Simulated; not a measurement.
Rn+, 85 electrons, occupied as [Hg] 6p4.75 7p0.25 (fractional occupations, a model configuration).

Calculated with a radial shooting solver on a logarithmic mesh with Libxc functionals: scalar-relativistic Kohn-Sham, r2SCAN, spin-polarised, spherical densities, finite nucleus; open shells are filled with parallel spins first (spin-orbit coupling, left out, can overturn this in heavy ions); meta-GGA in the generalised Kohn-Sham scheme; Fermi nuclear charge, rms radius 5.6915 fm.

Energy parts (eV):
part                       energy
total                  -640818.78
kinetic                 734350.36
electron-nucleus      -1606412.72
Hartree                 242664.80
exchange-correlation    -11421.22

Orbitals (lengths in bohr, moments of r in powers of bohr; r(90%) holds 90 % of the orbital's charge):
orbital,occ.,eigenvalue (eV),<r^4>,<1/r>,r(90%)
1s up,1,-98679.98,2.787e-07,109.2,0.0277
1s down,1,-98679.93,2.787e-07,109.2,0.0277
2s up,1,-18011.72,0.00003937,25.72,0.0985
2s down,1,-18011.71,0.00003937,25.72,0.0985
2p up,3,-15276.90,0.00003380,22.18,0.0948
2p down,3,-15276.88,0.00003380,22.18,0.0948
3s up,1,-4438.815,0.001397,9.532,0.239
3s down,1,-4438.800,0.001397,9.532,0.239
3p up,3,-3662.399,0.001598,8.514,0.248
3p down,3,-3662.378,0.001598,8.514,0.248
3d up,5,-2915.676,0.001231,7.947,0.233
3d down,5,-2915.654,0.001231,7.947,0.233
4s up,1,-1074.356,0.02948,4.122,0.510
4s down,1,-1074.314,0.02948,4.121,0.510
4p up,3,-819.1278,0.03995,3.683,0.551
4p down,3,-819.0858,0.03995,3.683,0.551
4d up,5,-536.9260,0.05221,3.318,0.591
4d down,5,-536.8778,0.05219,3.318,0.591
4f up,7,-229.9147,0.07211,2.949,0.639
4f down,7,-229.8602,0.07209,2.950,0.639
5s up,1,-216.0280,0.6274,1.782,1.09
5s down,1,-215.9048,0.6280,1.782,1.09
5p up,3,-141.6149,1.063,1.540,1.25
5p down,3,-141.5357,1.060,1.539,1.25
5d up,5,-58.2707,2.820,1.222,1.59
5d down,5,-58.1173,2.761,1.225,1.58
6s up,1,-33.2177,21.48,0.7014,2.65
6s down,1,-32.1627,21.41,0.7062,2.65
6p up,3,-17.9038,55.15,0.5501,3.36
6p down,1.75,-16.7625,57.10,0.5483,3.39
7p up,0.25,-3.8262,3972,0.1747,9.82

The highest occupied level is 7p up at -3.826 eV. Summed over all electrons, <r^2> = 75.63 bohr^2, which gives a Langevin (diamagnetic) susceptibility term of -59.9 x 10^-6 cm^3/mol. The electron density at the nucleus is 4.092e+06 e/bohr^3 (large components only).

The calculation behind this took 0.3 s of wall time on one thread (processor not recorded).
